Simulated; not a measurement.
Reactions of CH₈BFSi₂, SMILES `CB[SiH2][SiH2]F`.

Isolated molecules relaxed with PBE0-D4/def2-TZVP; ΔE leaves out vibrations. CBS: MP2 limit from def2 TZ/QZ plus the TZ coupled-cluster correction, frozen cores. This one scheme is used for every species. DFT in def2-TZVPP. For Se outer-core shells are correlated without core-valence functions, which leaves a few kJ/mol of doubt a bond. Scalar relativity is left out up to krypton. Each species was taken in one conformer, which may not be the lowest.

```
                                                       reaction  ωB97M-V (kcal/mol)  ωB97X-V (kcal/mol)
      `CB[SiH2][SiH2]F` + `C=CCl` → `F[SiH2]Cl` + `C=C[SiH2]BC`               -38.2               -36.4
              `CB[SiH2][SiH2]F` + H₂S → `CBS` + `F[SiH2][SiH3]`               -26.8               -26.3
              `CB[SiH2][SiH2]F` + H₂O → `OB[SiH2][SiH2]F` + CH₄               -35.1               -34.9
                      `CB[SiH2][SiH2]F` → `CB[SiH3]` + `F[SiH]`                45.7                50.5
    `CB[SiH2][SiH2]F` + `C[SeH]` → `CB[SiH2]C` + `F[SiH2][SeH]`               -27.4               -25.7
              `CB[SiH2][SiH2]F` + H₂S → `CB[SiH2]S` + `F[SiH3]`               -14.4               -13.5
                        `CB[SiH2][SiH2]F` → `B[Si](C)(F)[SiH3]`                 2.2                 2.1
                `CB[SiH2][SiH2]F` + H₂ → `CB[SiH3]` + `F[SiH3]`                -5.2                -4.7
`CB[SiH2][SiH2]F` + `O[SiH2]S` → `O[SiH2]S[SiH2]F` + `CB[SiH3]`               -18.6               -17.2
                         `CB[SiH2][SiH2]F` → `C[SiH](F)B[SiH3]`                 3.4                 3.6
```

Q: Give the CCSD(T)/CBS values in the same order. (Best estimate.)

A: The calculation gave: -37.9, -26.3, -33.5, 48.6, -26.8, -14.0, 2.1, -4.3, -17.5, 3.5 kcal/mol.

Largest T1 diagnostic: 0.015, for `F[SiH]`.

Wall-clock times of runs on species here (2 to 14 atoms): PBE0-D4/def2-TZVPP single point (22 runs), 0.05 to 4.7 s each; wB97X-V/def2-TZVPP single point (22 runs), 0.15 to 13 s each; B97M-V/def2-TZVPP single point (18 runs), 0.15 to 13 s each; PBE0-D4/def2-TZVP relaxation (22 runs), 0.15 to 54 s each; CCSD(T)/def2-TZVPP single point (22 runs), 0.1 s to 6 min each; PBE0-D4/def2-TZVP vibrational analysis (18 runs), 0.15 s to 3.9 min each. They ran on 2 to 4 threads of various AMD EPYC, Arm Neoverse and Intel Xeon processors (where recorded). Some hosts were shared, and the program was a development build.
